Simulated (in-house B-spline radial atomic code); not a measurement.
Inner levels of flerovium as electrons are removed. A shift is the extra binding of the orbital against the neutral atom ([Rn] 5f14 6d10 7s2 7p2). Computed with a radial B-spline atomic code at the basis-set limit: non-relativistic Hartree-Fock, average of the configuration, point nuclei.

For ions that NIST doesn't list, the configuration is carried over from the isoelectronic series.

This level leaves out relativity, spin-orbit splitting included, which matters for heavy ions.

| ion | configuration | shift of 4d (eV) | shift of 3d (eV) | shift of 4s (eV) | radius of 4d (bohr) | radius of 3d (bohr) | radius of 4s (bohr) | Σ<r²> (bohr²) | change of density at nucleus (bohr⁻³) |
| --- | --- | --- | --- | --- | --- | --- | --- | --- | --- |
| Fl48+ | [Kr] 4d10 4f14 5s2 5p4 | 1719.88 | 1817.47 | 1714.44 | 0.25853 | 0.10901 | 0.27179 | 4.2155 | 693.88 |
| Fl49+ | [Kr] 4d10 4f14 5s2 5p3 | 1776.86 | 1879.62 | 1770.74 | 0.25824 | 0.10899 | 0.27156 | 3.9312 | 761.82 |
| Fl50+ | [Kr] 4d10 4f14 5s2 5p2 | 1834.24 | 1942.28 | 1827.43 | 0.25794 | 0.10897 | 0.27132 | 3.6513 | 830.76 |
| Fl51+ | [Kr] 4d10 4f14 5s2 5p1 | ? | ? | ? | ? | ? | ? | ? | ? |
| Fl52+ | [Kr] 4d10 4f14 5s2 | 1950.18 | 2069.1 | 1941.92 | 0.25732 | 0.10892 | 0.27085 | 3.1044 | 971.51 |
| Fl53+ | [Kr] 4d10 4f14 5s1 | 2008.86 | 2133.08 | 1998.53 | 0.25701 | 0.1089 | 0.27091 | 2.84 | -489.62 |
| Fl54+ | [Kr] 4d10 4f14 | 2067.92 | 2197.54 | 2055.48 | 0.2567 | 0.10887 | 0.27074 | 2.5794 | -1981.37 |
| Fl55+ | [Kr] 4d10 4f13 | ? | ? | ? | ? | ? | ? | ? | ? |
| Fl56+ | [Kr] 4d10 4f12 | ? | ? | ? | ? | ? | ? | ? | ? |
| Fl57+ | [Kr] 4d10 4f11 | 2335.41 | 2532.16 | 2318.78 | 0.25304 | 0.10865 | 0.26782 | 2.3278 | -1674.71 |
| Fl58+ | [Kr] 4d10 4f10 | 2426.18 | 2646.24 | 2407.94 | 0.25183 | 0.10857 | 0.26685 | 2.248 | -1568.22 |

Task: Fill in the row of Fl51+.

Result: shift of 4d (eV): 1892.02; shift of 3d (eV): 2005.44; shift of 4s (eV): 1884.49; radius of 4d (bohr): 0.25763; radius of 3d (bohr): 0.10894; radius of 4s (bohr): 0.27109; Σ<r²> (bohr²): 3.3757; change of density at nucleus (bohr⁻³): 900.65.

Task: Fill in the row of Fl55+.

Result: shift of 4d (eV): 2156.28; shift of 3d (eV): 2307.81; shift of 4s (eV): 2142.54; radius of 4d (bohr): 0.25547; radius of 3d (bohr): 0.1088; radius of 4s (bohr): 0.26976; Σ<r²> (bohr²): 2.4935; change of density at nucleus (bohr⁻³): -1881.28.

Task: Fill in the row of Fl56+.

Result: shift of 4d (eV): 2245.44; shift of 3d (eV): 2419.35; shift of 4s (eV): 2230.31; radius of 4d (bohr): 0.25425; radius of 3d (bohr): 0.10873; radius of 4s (bohr): 0.26879; Σ<r²> (bohr²): 2.4096; change of density at nucleus (bohr⁻³): -1779.06.

Time and hardware: 12 timed runs behind this took 0.08 to 0.22 s of wall time each (median 0.1 s), on one thread (processor not recorded).
